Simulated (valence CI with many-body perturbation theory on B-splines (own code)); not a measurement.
Results of a calculation; reference values are marked as such.
# Fr72+: what the settings do

Level of theory: valence CI with perturbative core correlation (CI+MBPT): five valence electrons over a frozen Dirac-Fock core [Ne], radial functions for each j: 6 s, 6 p, 5 d, 3 f, 1 g, with the one-electron correlation potential Σ1 (screened to all orders), the two-electron term Σ2, the three-electron term Σ3, Breit, model QED; selected single and double excitations, second order for the rest, scaled by the run's own slope (own B-spline code, finite nucleus).

The last digits are not significant, and no measured levels were compared; by estimate large intervals hold to a few tenths of a per cent, small ones and those within an open d or f shell to about a per cent. Among the levels kept, up to 810 cm⁻¹ of a level comes from second order outside the variational space, and about a tenth of that is noise between levels of different J, which matters for small intervals.

The reference run has the lowest level (3s^2 3p1/2^2 3p3/2) J=3/2 and an ionisation energy of 8954.90 eV. Its largest variational space holds 10000 state functions.

Levels are named by their leading jj configuration (3d3/2^4 stands for four electrons in 3d with j = 3/2), which in mixed levels can hold well under half, so a name can repeat and another be missing. Letters in brackets count levels of one name in rising energy.

Changed runs:
A. orbitals per symmetry with explicit Σ2 and valence Breit (the others get mean screening factors) 5 → 1; selection threshold (hartree) 2e-08 → 1e-05
B. correlating orbitals by l 3 3 3 2 1 → 4 4 0 0 0
C. size limit of the variational space 10000 → 1500; Breit term on → off; QED terms on → off; second order for the rest on → off
D. highest l in the core sums 6 → 2 (bad on purpose)

Excitation energies of the reference run in cm⁻¹, and shifts in cm⁻¹:

| Level | Reference | A | B | C | D |
| --- | --- | --- | --- | --- | --- |
| (3s^2 3p1/2^2 3d3/2) J=3/2 | 2284520 | -2.6 | +2315 | +22311 | +5509 |
| (3s^2 3p1/2^2 3d5/2) J=5/2 | 3810350 | +6.6 | +2666 | +54588 | +5523 |
| (3s^2 3p1/2 3p3/2^2) J=3/2 | 6171700 | -84 | -615 | +68418 | +38 |
| (3s^2 3p1/2 3p3/2^2) J=5/2 | 6283220 | -160 | +352 | +77254 | +178 |
| (3s^2 3p1/2 3p3/2^2) J=1/2 | 6437940 | +65 | +707 | +64492 | +319 |
| (3s 3p1/2^2 3p3/2^2) J=5/2 | 8013110 | -157 | -613 | +84019 | +249 |
| (3s 3p1/2^2 3p3/2^2) J=3/2 | 8275070 | -41 | +737 | +82512 | +2257 |
| (3s 3p1/2^2 3p3/2^2) J=1/2 | 8320970 | +103 | +763 | +72974 | +1162 |
| (3s^2 3p1/2 3p3/2 3d3/2) J=5/2 [a] | 8422710 | -217 | +1575 | +101063 | +5618 |
| (3s^2 3p1/2 3p3/2 3d3/2) J=1/2 [a] | 8460760 | -59 | +1103 | +87673 | +5633 |
| (3s^2 3p1/2 3p3/2 3d3/2) J=3/2 [a] | 8471300 | -135 | +1334 | +94762 | +4986 |
| (3s^2 3p1/2 3p3/2 3d3/2) J=7/2 | 8541440 | -308 | +2765 | +109753 | +5837 |
| Ionisation energy (eV) | 8954.90 | -0.011 | -0.39 | +9.85 | +0.16 |

Timing: 5 timed runs behind this took 7.3 to 15 s of wall time each (median 10 s), on one thread of Arm Neoverse V2. The hosts were shared with other jobs.
